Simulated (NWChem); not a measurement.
|  | SMILES | formula | geometry optimised at |
|---|---|---|---|
| A | CC(=O)[SiH3] | C2H6OSi | PBE0/def2-SVP |
| B | F[Si](F)(F)I | SiIF3 | PBE0/def2-SVP |
| C | OB(O)O[SiH3] | BSiH5O3 | PBE0/def2-SVP |
| D | N[Si@@H](Cl)CF | CH5ClFNSi | PBE0/def2-SVP |

Problem. Rank by dipole moment, lowest first, as NWChem gives it at r2SCAN0/def2-SVP; def2 core potentials past Kr. Flexible species stand in one conformer each, which need not be the lowest.

Solution. B (1.26 D), D (1.64 D), A (2.47 D), C (3.20 D)
